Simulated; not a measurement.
`B[SiH](C)[SiH3]` and `B[SiH2][SiH3]` differ in one atom or group.

PBE0-D4/def2-TZVP geometries, multiplicity 1.

```
                                      property  `B[SiH](C)[SiH3]`
          HOMO–LUMO gap (PBE0/def2-TZVPP) / eV               5.26
       HOMO–LUMO gap (ωB97M-V/def2-TZVPP) / eV               9.15
            LUMO energy (PBE0/def2-TZVPP) / eV              -2.35
size of the dipole moment (PBE/def2-TZVPP) / D               1.01
             LUMO energy (PBE/def2-TZVPP) / eV              -3.28
            HOMO energy (PBE0/def2-TZVPP) / eV              -7.61
```

(1) Give the same properties after the change, and the shifts. (Best estimate.)

## Answers

(1) The program gave:
| property | `B[SiH2][SiH3]` | shift |
| --- | --- | --- |
| HOMO–LUMO gap (PBE0/def2-TZVPP) / eV | 5.47 | 0.21 |
| HOMO–LUMO gap (ωB97M-V/def2-TZVPP) / eV | 9.38 | 0.23 |
| LUMO energy (PBE0/def2-TZVPP) / eV | -2.49 | -0.14 |
| size of the dipole moment (PBE/def2-TZVPP) / D | 0.07 | -0.94 |
| LUMO energy (PBE/def2-TZVPP) / eV | -3.44 | -0.16 |
| HOMO energy (PBE0/def2-TZVPP) / eV | -7.96 | -0.35 |

With PBE0 the HOMO falls by 0.35 eV and the LUMO falls by 0.14 eV, so the gap widens by about 0.21 eV. PBE moves the HOMO by -0.34 eV and ωB97M-V by -0.34 eV. The zero-point energy changes by -76.1 kJ/mol with -9 modes. Dipoles are sizes alone; their direction can turn.

Wall times of runs on species here (10 to 13 atoms): PBE0-D4/def2-TZVPP single point (2 runs), 3.3 to 3.6 s each; B97M-V/def2-TZVPP single point (2 runs), 11 to 13 s each; wB97M-V/def2-TZVPP single point (2 runs), 13 to 15 s each; PBE0-D4/def2-TZVP relaxation (2 runs), 19 to 26 s each; PBE0-D4/def2-TZVP vibrational analysis (2 runs), 2 to 2.6 min each. They ran on 2 to 4 threads of Arm Neoverse V1. The hosts were shared, and the program was a development build.
